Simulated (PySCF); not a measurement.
PySCF input for (E)-1,2-dichloro-1,2-difluoroethene (C2Cl2F2), SMILES F/C(Cl)=C(/F)Cl, PBE/def2-TZVP. Geometry: B3LYP-D3(BJ)/def2-SVP.

```python
import numpy as np
from pyscf import gto, scf, dft, lo
from pyscf.data import radii
from pyscf.prop.polarizability import rks as pol

mol = gto.M(
    atom='''
    F     1.71251468   -0.44567267    0.00000000
    C     0.39253063   -0.54314898    0.00000000
    Cl   -0.22336276   -2.14586417    0.00000000
    C    -0.39253063    0.54314898    0.00000000
    F    -1.71251468    0.44567267    0.00000000
    Cl    0.22336276    2.14586417    0.00000000
    ''',
    basis='def2-TZVP',
    charge=0,
    spin=0,
    symmetry=True,
    max_memory=1600,
    verbose=4,
)
mf = dft.RKS(mol, xc='pbe').density_fit(auxbasis='def2-universal-jkfit')
mf.grids.level = 3
mf.conv_tol = 1e-10
mf.max_cycle = 100
mf.kernel()
mf.analyze()

# [left out here: the lines that compute and print the populations, bond orders and multipoles]
```

It prints:

```
[...]
MO #127 (Ag #43), energy= 2.59990115836506 occ= 0
MO #128 (Ag #44), energy= 2.69526694606908 occ= 0
MO #129 (Bu #44), energy= 2.74652916588433 occ= 0
MO #130 (Ag #45), energy= 2.74994616542307 occ= 0
MO #131 (Bg #21), energy= 2.80235282365756 occ= 0
MO #132 (Bu #45), energy= 2.84940904128217 occ= 0
MO #133 (Ag #46), energy= 2.91229278981437 occ= 0
MO #134 (Bg #22), energy= 2.92815414091487 occ= 0
MO #135 (Au #22), energy= 2.94818880661658 occ= 0
MO #136 (Bg #23), energy= 2.98272770282048 occ= 0
MO #137 (Au #23), energy= 3.04892967122668 occ= 0
MO #138 (Ag #47), energy= 3.13038491309456 occ= 0
MO #139 (Bu #46), energy= 3.14196324934582 occ= 0
MO #140 (Bu #47), energy= 3.18474140041832 occ= 0
MO #141 (Ag #48), energy= 3.18739849896271 occ= 0
MO #142 (Au #24), energy= 3.24268706033507 occ= 0
MO #143 (Bu #48), energy= 3.246891866902 occ= 0
MO #144 (Bg #24), energy= 3.30821175855612 occ= 0
MO #145 (Au #25), energy= 3.32686573666642 occ= 0
MO #146 (Bu #49), energy= 3.36470292870476 occ= 0
MO #147 (Ag #49), energy= 3.40488796284892 occ= 0
MO #148 (Bu #50), energy= 3.60818910804206 occ= 0
MO #149 (Ag #50), energy= 3.62720708762351 occ= 0
MO #150 (Bg #25), energy= 3.69072512507168 occ= 0
MO #151 (Ag #51), energy= 3.71068747390372 occ= 0
MO #152 (Bu #51), energy= 3.73645098471868 occ= 0
MO #153 (Au #26), energy= 3.8427587723852 occ= 0
MO #154 (Bu #52), energy= 3.99186608770722 occ= 0
MO #155 (Ag #52), energy= 3.9919258674762 occ= 0
MO #156 (Bg #26), energy= 4.1290353118628 occ= 0
MO #157 (Ag #53), energy= 4.16833276377914 occ= 0
MO #158 (Bu #53), energy= 4.17743171888426 occ= 0
MO #159 (Ag #54), energy= 4.43662934903003 occ= 0
MO #160 (Bu #54), energy= 4.53687070550187 occ= 0
MO #161 (Ag #55), energy= 5.05742107333229 occ= 0
MO #162 (Bu #55), energy= 5.11269121277669 occ= 0
MO #163 (Au #27), energy= 6.68729636328003 occ= 0
MO #164 (Bg #27), energy= 6.68809830453105 occ= 0
MO #165 (Ag #56), energy= 6.6913283877324 occ= 0
MO #166 (Bu #56), energy= 6.6934505200001 occ= 0
MO #167 (Bg #28), energy= 6.79534038109365 occ= 0
MO #168 (Au #28), energy= 6.7961956287593 occ= 0
MO #169 (Ag #57), energy= 6.83291403297725 occ= 0
MO #170 (Bu #57), energy= 6.83685430944657 occ= 0
MO #171 (Bg #29), energy= 7.05860358861092 occ= 0
MO #172 (Au #29), energy= 7.08241788191856 occ= 0
MO #173 (Bu #58), energy= 7.09417355031287 occ= 0
MO #174 (Ag #58), energy= 7.16561780865707 occ= 0
MO #175 (Bu #59), energy= 7.27919264952039 occ= 0
MO #176 (Ag #59), energy= 7.42439779051463 occ= 0
MO #177 (Au #30), energy= 8.13140890658841 occ= 0
MO #178 (Bg #30), energy= 8.15143245823886 occ= 0
MO #179 (Ag #60), energy= 8.19386993238163 occ= 0
MO #180 (Bu #60), energy= 8.28513217600981 occ= 0
MO #181 (Bg #31), energy= 8.5630732104526 occ= 0
MO #182 (Au #31), energy= 8.57630413409732 occ= 0
MO #183 (Ag #61), energy= 8.67660678488982 occ= 0
MO #184 (Bu #61), energy= 8.71388365117173 occ= 0
MO #185 (Bu #62), energy= 8.7767147732398 occ= 0
MO #186 (Ag #62), energy= 8.81397901118928 occ= 0
MO #187 (Bg #32), energy= 10.492121152949 occ= 0
MO #188 (Au #32), energy= 10.5184693018279 occ= 0
MO #189 (Bu #63), energy= 10.5484922386243 occ= 0
MO #190 (Ag #63), energy= 10.5744026231827 occ= 0
MO #191 (Ag #64), energy= 11.0689832162762 occ= 0
MO #192 (Bu #64), energy= 11.069720713185 occ= 0
MO #193 (Ag #65), energy= 21.8568072723601 occ= 0
MO #194 (Bu #65), energy= 22.4348452185123 occ= 0
MO #195 (Ag #66), energy= 25.2601420730234 occ= 0
MO #196 (Bu #66), energy= 25.4492628437521 occ= 0
MO #197 (Ag #67), energy= 56.6218291430223 occ= 0
MO #198 (Bu #67), energy= 56.7573932208303 occ= 0
 ** Mulliken pop on meta-lowdin orthogonal AOs  **
 ** Mulliken pop  **
pop of  0 F 1s            1.99995
pop of  0 F 2s            1.82574
pop of  0 F 3s            0.00455
pop of  0 F 4s            0.00063
pop of  0 F 5s            0.00003
pop of  0 F 2px           1.51810
pop of  0 F 2py           1.92820
pop of  0 F 2pz           1.90813
pop of  0 F 3px           0.00170
pop of  0 F 3py           0.00385
pop of  0 F 3pz           0.00207
pop of  0 F 4px           0.00018
pop of  0 F 4py           0.00010
pop of  0 F 4pz           0.00015
pop of  0 F 3dxy          0.00155
pop of  0 F 3dyz          0.00004
pop of  0 F 3dz^2         0.00122
pop of  0 F 3dxz          0.00161
pop of  0 F 3dx2-y2       0.00344
pop of  0 F 4dxy          0.00017
pop of  0 F 4dyz          0.00001
pop of  0 F 4dz^2         0.00016
pop of  0 F 4dxz          0.00012
pop of  0 F 4dx2-y2       0.00040
pop of  0 F 4f-3          0.00007
pop of  0 F 4f-2          0.00000
pop of  0 F 4f-1          0.00001
pop of  0 F 4f+0          0.00003
pop of  0 F 4f+1          0.00009
pop of  0 F 4f+2          0.00005
pop of  0 F 4f+3          0.00015
pop of  1 C 1s            1.99986
pop of  1 C 2s            0.92705
pop of  1 C 3s            0.00879
pop of  1 C 4s            0.00120
pop of  1 C 5s            0.00016
pop of  1 C 2px           0.74475
pop of  1 C 2py           0.93968
pop of  1 C 2pz           1.14691
pop of  1 C 3px           0.01255
pop of  1 C 3py           0.00887
pop of  1 C 3pz           0.00173
pop of  1 C 4px           0.00114
pop of  1 C 4py           0.00168
pop of  1 C 4pz           0.00030
pop of  1 C 3dxy          0.00523
pop of  1 C 3dyz          0.00238
pop of  1 C 3dz^2         0.00252
pop of  1 C 3dxz          0.00473
pop of  1 C 3dx2-y2       0.00281
pop of  1 C 4dxy          0.00025
pop of  1 C 4dyz          0.00018
pop of  1 C 4dz^2         0.00019
pop of  1 C 4dxz          0.00013
pop of  1 C 4dx2-y2       0.00090
pop of  1 C 4f-3          0.00065
pop of  1 C 4f-2          0.00002
pop of  1 C 4f-1          0.00100
pop of  1 C 4f+0          0.00091
pop of  1 C 4f+1          0.00079
pop of  1 C 4f+2          0.00023
pop of  1 C 4f+3          0.00126
pop of  2 Cl 1s           1.99999
pop of  2 Cl 2s           1.99963
pop of  2 Cl 3s           1.86172
pop of  2 Cl 4s           0.00380
pop of  2 Cl 5s           0.00023
pop of  2 Cl 2px          1.99989
pop of  2 Cl 2py          1.99986
pop of  2 Cl 2pz          1.99990
pop of  2 Cl 3px          1.85272
pop of  2 Cl 3py          1.30572
pop of  2 Cl 3pz          1.92025
pop of  2 Cl 4px          0.00356
pop of  2 Cl 4py          0.00584
pop of  2 Cl 4pz          0.00225
pop of  2 Cl 5px          0.00016
pop of  2 Cl 5py          0.00047
pop of  2 Cl 5pz          0.00013
pop of  2 Cl 6px          0.00014
pop of  2 Cl 6py          0.00011
pop of  2 Cl 6pz          0.00008
pop of  2 Cl 3dxy         0.00474
pop of  2 Cl 3dyz         0.00654
pop of  2 Cl 3dz^2        0.00252
pop of  2 Cl 3dxz         0.00060
pop of  2 Cl 3dx2-y2      0.00552
pop of  2 Cl 4dxy         0.00039
pop of  2 Cl 4dyz         0.00011
pop of  2 Cl 4dz^2        0.00002
pop of  2 Cl 4dxz         0.00004
pop of  2 Cl 4dx2-y2      0.00030
pop of  2 Cl 4f-3         0.00032
pop of  2 Cl 4f-2         0.00009
pop of  2 Cl 4f-1         0.00024
pop of  2 Cl 4f+0         0.00012
pop of  2 Cl 4f+1         0.00005
pop of  2 Cl 4f+2         0.00014
pop of  2 Cl 4f+3         0.00044
pop of  3 C 1s            1.99986
pop of  3 C 2s            0.92705
pop of  3 C 3s            0.00879
pop of  3 C 4s            0.00120
pop of  3 C 5s            0.00016
pop of  3 C 2px           0.74475
pop of  3 C 2py           0.93968
pop of  3 C 2pz           1.14691
pop of  3 C 3px           0.01255
pop of  3 C 3py           0.00887
pop of  3 C 3pz           0.00173
pop of  3 C 4px           0.00114
pop of  3 C 4py           0.00168
pop of  3 C 4pz           0.00030
pop of  3 C 3dxy          0.00523
pop of  3 C 3dyz          0.00238
pop of  3 C 3dz^2         0.00252
pop of  3 C 3dxz          0.00473
pop of  3 C 3dx2-y2       0.00281
pop of  3 C 4dxy          0.00025
pop of  3 C 4dyz          0.00018
pop of  3 C 4dz^2         0.00019
pop of  3 C 4dxz          0.00013
pop of  3 C 4dx2-y2       0.00090
pop of  3 C 4f-3          0.00065
pop of  3 C 4f-2          0.00002
pop of  3 C 4f-1          0.00100
pop of  3 C 4f+0          0.00091
pop of  3 C 4f+1          0.00079
pop of  3 C 4f+2          0.00023
pop of  3 C 4f+3          0.00126
pop of  4 F 1s            1.99995
pop of  4 F 2s            1.82574
pop of  4 F 3s            0.00455
pop of  4 F 4s            0.00063
pop of  4 F 5s            0.00003
pop of  4 F 2px           1.51810
pop of  4 F 2py           1.92820
pop of  4 F 2pz           1.90813
pop of  4 F 3px           0.00170
pop of  4 F 3py           0.00385
pop of  4 F 3pz           0.00207
pop of  4 F 4px           0.00018
pop of  4 F 4py           0.00010
pop of  4 F 4pz           0.00015
pop of  4 F 3dxy          0.00155
pop of  4 F 3dyz          0.00004
pop of  4 F 3dz^2         0.00122
pop of  4 F 3dxz          0.00161
pop of  4 F 3dx2-y2       0.00344
pop of  4 F 4dxy          0.00017
pop of  4 F 4dyz          0.00001
pop of  4 F 4dz^2         0.00016
pop of  4 F 4dxz          0.00012
pop of  4 F 4dx2-y2       0.00040
pop of  4 F 4f-3          0.00007
pop of  4 F 4f-2          0.00000
pop of  4 F 4f-1          0.00001
pop of  4 F 4f+0          0.00003
pop of  4 F 4f+1          0.00009
pop of  4 F 4f+2          0.00005
pop of  4 F 4f+3          0.00015
pop of  5 Cl 1s           1.99999
pop of  5 Cl 2s           1.99963
pop of  5 Cl 3s           1.86172
pop of  5 Cl 4s           0.00380
pop of  5 Cl 5s           0.00023
pop of  5 Cl 2px          1.99989
pop of  5 Cl 2py          1.99986
pop of  5 Cl 2pz          1.99990
pop of  5 Cl 3px          1.85272
pop of  5 Cl 3py          1.30572
pop of  5 Cl 3pz          1.92025
pop of  5 Cl 4px          0.00356
pop of  5 Cl 4py          0.00584
pop of  5 Cl 4pz          0.00225
pop of  5 Cl 5px          0.00016
pop of  5 Cl 5py          0.00047
pop of  5 Cl 5pz          0.00013
pop of  5 Cl 6px          0.00014
pop of  5 Cl 6py          0.00011
pop of  5 Cl 6pz          0.00008
pop of  5 Cl 3dxy         0.00474
pop of  5 Cl 3dyz         0.00654
pop of  5 Cl 3dz^2        0.00252
pop of  5 Cl 3dxz         0.00060
pop of  5 Cl 3dx2-y2      0.00552
pop of  5 Cl 4dxy         0.00039
pop of  5 Cl 4dyz         0.00011
pop of  5 Cl 4dz^2        0.00002
pop of  5 Cl 4dxz         0.00004
pop of  5 Cl 4dx2-y2      0.00030
pop of  5 Cl 4f-3         0.00032
pop of  5 Cl 4f-2         0.00009
pop of  5 Cl 4f-1         0.00024
pop of  5 Cl 4f+0         0.00012
pop of  5 Cl 4f+1         0.00005
pop of  5 Cl 4f+2         0.00014
pop of  5 Cl 4f+3         0.00044
 [note: PySCF takes these on meta-Lowdin orbitals]
 ** Mulliken atomic charges  **
charge of    0F =     -0.20251
charge of    1C =      0.18115
charge of    2Cl =      0.02136
charge of    3C =      0.18115
charge of    4F =     -0.20251
charge of    5Cl =      0.02136
Dipole moment(X, Y, Z, Debye): -0.00000, -0.00000,  0.00000
Mulliken charges [-0.113   0.1402 -0.0272  0.1402 -0.113  -0.0272] spin [0. 0. 0. 0. 0. 0.]
lowdin charges [ 0.2428 -0.6923  0.4495 -0.6923  0.2428  0.4495] spin [0. 0. 0. 0. 0. 0.]
meta_lowdin charges [-0.2025  0.1811  0.0214  0.1811 -0.2025  0.0214] spin [0. 0. 0. 0. 0. 0.]
IAO charges [-0.2136  0.1682  0.0453  0.1682 -0.2136  0.0453] spin [0. 0. 0. 0. 0. 0.]
bond order F1-C2: Mayer 1.136, Wiberg (Lowdin) 1.819
bond order F1-Cl3: Mayer 0.023, Wiberg (Lowdin) 0.102
bond order C2-Cl3: Mayer 1.215, Wiberg (Lowdin) 1.783
bond order F1-C4: Mayer 0.029, Wiberg (Lowdin) 0.182
bond order C2-C4: Mayer 1.668, Wiberg (Lowdin) 1.931
bond order Cl3-C4: Mayer 0.054, Wiberg (Lowdin) 0.231
bond order C2-F5: Mayer 0.029, Wiberg (Lowdin) 0.182
bond order C4-F5: Mayer 1.136, Wiberg (Lowdin) 1.819
bond order C2-Cl6: Mayer 0.054, Wiberg (Lowdin) 0.231
bond order C4-Cl6: Mayer 1.215, Wiberg (Lowdin) 1.783
bond order F5-Cl6: Mayer 0.023, Wiberg (Lowdin) 0.102
dipole / D [ 0. -0.  0.] traceless quadrupole (Buckingham) / D A [[-2.9238  1.5519  0.    ]
 [ 1.5519  3.0053  0.    ]
 [ 0.      0.     -0.0815]]
ESP charges [-0.0872  0.0743  0.0129  0.0743 -0.0872  0.0129]
Isotropic polarizability 51.57410594
Polarizability anisotropy 41.7083269977
```

The calculation finished and met its thresholds.

Cost: roughly 30 core-seconds.
